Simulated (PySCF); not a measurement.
NICS in isomers of C8H11P.

Probes without a nucleus sit at each ring's centroid and 1 Å off its mean plane on both sides; NICS is minus the shielding there, NICSzz its component along the normal. Level: GIAO PBE0/pcSseg-1 (PySCF, non-relativistic, gas phase) on the PBE0-D3(BJ)/def2-SVP geometries, one conformer each. Atom numbers follow the mapped SMILES.

Question: Order these rings by mean NICS(1)zz, lowest (most negative) first (ppm).
A. ring P4–C6–C7 in `[CH:1]#[C:2][CH2:3][P@@:4]1(=[CH2:5])[CH:6]=[C:7]1[CH2:8][CH3:9]`
B. ring C3–C4–C5–C6–C8–C9 in `[CH3:1][PH:2][c:3]1[cH:4][cH:5][c:6]([CH3:7])[cH:8][cH:9]1`
C. ring C5–C6–C7–C8–C9 in `[CH3:1][CH:2]=[C:3]=[P:4][C:5]1=[CH:6][CH2:7][CH2:8][CH2:9]1`
D. ring P3–C4–C5–C6–C8–C9 in `[CH2:1]=[CH:2][P:3]1[CH:4]=[CH:5][CH:6]([CH3:7])[CH:8]=[CH:9]1`
E. ring C2–C3–P4–C5–C6–C8 in `[CH3:1][c:2]1[cH:3][p:4][cH:5][c:6]([CH3:7])[c:8]1[CH3:9]`
F. ring C3–C4–P5–C6–C8 in `[CH2:1]=[CH:2][c:3]1[cH:4][pH:5][c:6]([CH3:7])[c:8]1[CH3:9]`

Answer: B (-27.3), E (-25.1), F (-10.8), A (-9.7), C (-2.6), D (2.0).

```
              SMILES                                                           ring  NICS(0)  NICS(1)  NICS(1)zz  HOMA  rms pucker (Å)  ring atoms with four or more neighbours
       CPc1ccc(C)cc1               6-membered carbocycle; formal bonds all aromatic     -8.4    -11.2      -27.3  0.97            0.00                                        0
       Cc1cpcc(C)c1C              6-membered ring with P; formal bonds all aromatic     -7.3    -10.4      -25.1  0.90            0.00                                        0
   C=Cc1c[pH]c(C)c1C  5-membered ring with P; bonds drawn aromatic by RDKit's count     -4.7     -6.1      -10.8  0.06            0.05                                        0
C#CC[P@@]1(=C)C=C1CC        3-membered ring with P; formal bonds 1 double, 2 single    -14.9     -7.5       -9.7     –            0.00                                        1
      CC=C=PC1=CCCC1         5-membered carbocycle; formal bonds 1 double, 4 single     -1.8     -3.2       -2.6     –            0.10                                        3
    C=CP1C=CC(C)C=C1        6-membered ring with P; formal bonds 2 double, 4 single      0.5     -1.3        2.0     –            0.11                                        1
```

NICS(0) gives another order. The isotropic NICS(1) gives another order. HOMA uses Krygowski's 1993 parameters; it is left out where a ring has a four-coordinate atom, a triple bond, no multiple bond or a kind of bond without parameters. NICS(1) and NICS(1)zz are means over the two faces.

Cost: 6 timed runs behind this (PBE0/pcSseg-1 NMR shielding; inputs of 20 atoms) took 30 to 72 s of wall time each (median 42 s), on one thread of various Arm Neoverse and Intel Xeon processors (where recorded). Some hosts were shared with other jobs, which can slow a run.
